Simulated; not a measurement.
Mc5+, 110 electrons, occupied as [Rn] 5f14 6d(3/2: 4, 5/2: 5) 7s1 (not the ground configuration).

Calculated with a radial shooting solver on a logarithmic mesh with Libxc functionals: Dirac Kohn-Sham, relativistic LDA (MacDonald-Vosko exchange, VWN5 correlation), spin-unpolarised, spherical densities, finite nucleus; Fermi nuclear charge, rms radius 6.1 fm (estimated from 0.836 A^(1/3) + 0.57 fm).

Energy parts (eV):
| part | energy |
|---|---|
| total | -1381794.84 |
| kinetic | 2022152.72 |
| electron-nucleus | -3870902.44 |
| Hartree | 481800.37 |
| exchange-correlation | -14845.48 |

Orbitals (lengths in bohr, moments of r in powers of bohr; r(max) is where P^2 peaks; r(90%) holds 90 % of the orbital's charge):
\begin{tabular}{lrrrrrr}
orbital & occ. & eigenvalue (eV) & <r^2> & r(max) & r(90%) & <r> \\ \hline
1s1/2 & 2 & -204014.7 & 0.0001296 & 0.004938 & 0.0180 & 0.009385 \\
2s1/2 & 2 & -42064.31 & 0.001829 & 0.03306 & 0.0624 & 0.03843 \\
2p1/2 & 2 & -41096.82 & 0.001159 & 0.02111 & 0.0523 & 0.02954 \\
2p3/2 & 4 & -28714.43 & 0.002304 & 0.03363 & 0.0708 & 0.04341 \\
3s1/2 & 2 & -11398.97 & 0.01216 & 0.09560 & 0.153 & 0.1022 \\
3p1/2 & 2 & -10907.32 & 0.01053 & 0.08653 & 0.145 & 0.09413 \\
3p3/2 & 4 & -7893.406 & 0.01648 & 0.1107 & 0.179 & 0.1188 \\
3d3/2 & 4 & -7109.139 & 0.01200 & 0.08334 & 0.158 & 0.1010 \\
3d5/2 & 6 & -6608.142 & 0.01350 & 0.08917 & 0.166 & 0.1076 \\
4s1/2 & 2 & -3344.069 & 0.05458 & 0.2118 & 0.315 & 0.2193 \\
4p1/2 & 2 & -3097.830 & 0.05260 & 0.2057 & 0.312 & 0.2143 \\
4p3/2 & 4 & -2230.185 & 0.07638 & 0.2497 & 0.374 & 0.2591 \\
4d3/2 & 4 & -1844.597 & 0.07198 & 0.2354 & 0.369 & 0.2499 \\
4d5/2 & 6 & -1707.692 & 0.07862 & 0.2465 & 0.385 & 0.2616 \\
4f5/2 & 6 & -1199.710 & 0.06654 & 0.2003 & 0.365 & 0.2403 \\
4f7/2 & 8 & -1158.866 & 0.06943 & 0.2049 & 0.372 & 0.2457 \\
5s1/2 & 2 & -935.4863 & 0.2085 & 0.4201 & 0.607 & 0.4314 \\
5p1/2 & 2 & -822.8454 & 0.2146 & 0.4224 & 0.619 & 0.4367 \\
5p3/2 & 4 & -568.1116 & 0.3075 & 0.5041 & 0.740 & 0.5234 \\
5d3/2 & 4 & -403.4018 & 0.3419 & 0.5181 & 0.790 & 0.5493 \\
5d5/2 & 6 & -367.7742 & 0.3736 & 0.5406 & 0.826 & 0.5745 \\
5f5/2 & 6 & -170.7133 & 0.4873 & 0.5727 & 0.970 & 0.6491 \\
5f7/2 & 8 & -162.7513 & 0.5102 & 0.5846 & 0.993 & 0.6642 \\
6s1/2 & 2 & -228.6763 & 0.8354 & 0.8227 & 1.21 & 0.8664 \\
6p1/2 & 2 & -186.1675 & 0.9350 & 0.8575 & 1.29 & 0.9150 \\
6p3/2 & 4 & -128.7078 & 1.416 & 1.043 & 1.59 & 1.126 \\
6d3/2 & 4 & -77.7296 & 2.065 & 1.203 & 1.96 & 1.354 \\
6d5/2 & 5 & -72.2237 & 2.297 & 1.267 & 2.07 & 1.429 \\
7s1/2 & 1 & -66.9276 & 3.842 & 1.738 & 2.61 & 1.864 \\
\end{tabular}

The highest occupied level is 7s1/2 at -66.928 eV. The density falls to 0.001 e/bohr^3 at r = 3.20 bohr. Summed over all electrons, <r^2> = 47.97 bohr^2, which gives a Langevin (diamagnetic) susceptibility term of -38 x 10^-6 cm^3/mol. The electron density at the nucleus is 4.498e+07 e/bohr^3.

Cost: the calculation behind this took 0.19 s of wall time on one thread (processor not recorded).
